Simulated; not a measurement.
Reactions of GeH₅NOSi (`[NH2][Ge][O][SiH3]`).

Program: an electronic-structure code. Geometries: PBE0-D4/def2-TZVP. ΔE: electronic, gas phase. CCSD(T)/CBS is the MP2 limit (def2-TZVPP, def2-QZVPP) plus CCSD(T) − MP2 in def2-TZVPP, frozen cores. This one scheme is used for every species. Functionals use def2-TZVPP. B3LYP here is the variant with VWN-RPA as its local correlation; programs differ in this. For Br, Ge outer-core shells are correlated without core-valence functions, which leaves a few kJ/mol of doubt a bond. Scalar relativity is left out up to krypton. One conformer a species, not always the lowest.

```csv
reaction,CCSD(T)/CBS(def2) (kcal/mol)
`[NH2][Ge][O][SiH3]` + H₂O → `[OH][Ge][O][SiH3]` + NH₃,?
`[NH2][Ge][O][SiH3]` + dimethylamine → `CN(C)[SiH3]` + `[NH2][Ge][OH]`,?
`[NH2][Ge][O][SiH3]` + CH₄ → `[CH3][Ge][O][SiH3]` + NH₃,22.6
`[NH2][Ge][O][SiH3]` + H–F → `[F][Ge][O][SiH3]` + NH₃,-12.8
`[NH2][Ge][O][SiH3]` + silanol → `[SiH3][O][Ge][O][SiH3]` + NH₃,-9.7
`[NH2][Ge][O][SiH3]` + HBr → `[NH2][Ge][Br]` + silanol,-9.1
`[NH2][Ge][O][SiH3]` + HCl → `[NH2][Ge][Cl]` + silanol,-6.9
`[NH2][Ge][O][SiH3]` + H₂O → `[NH2][Ge][OH]` + silanol,?
`[NH2][Ge][O][SiH3]` + `CCSS` → `[SiH3]CCSS` + `[NH2][Ge][OH]`,27.7
`[NH2][Ge][O][SiH3]` + H₂ → `[SiH3][O][GeH]` + NH₃,18.3
```

Q: Fill in the missing values. (An estimate is asked.)

A: The calculation gave: `[NH2][Ge][O][SiH3]` + H₂O → `[OH][Ge][O][SiH3]` + NH₃: -5.7 kcal/mol; `[NH2][Ge][O][SiH3]` + dimethylamine → `CN(C)[SiH3]` + `[NH2][Ge][OH]`: +14.9 kcal/mol; `[NH2][Ge][O][SiH3]` + H₂O → `[NH2][Ge][OH]` + silanol: +5.9 kcal/mol.

Largest T1 diagnostic: 0.015, for `[OH][Ge][O][SiH3]`.

Wall times of runs on species here (2 to 13 atoms): CCSD(T)/def2-QZVPP single point (7 runs), 0.15 to 10 s each on 2 threads; PBE0-D4/def2-TZVP vibrational analysis (20 runs), 0.15 s to 7.9 min each on 2 to 4 threads, plus one NVIDIA H100 GPU for one of the runs. They ran on various AMD EPYC, Arm Neoverse and Intel Xeon processors (where recorded). Some hosts and some GPUs were shared, and the program was a development build.
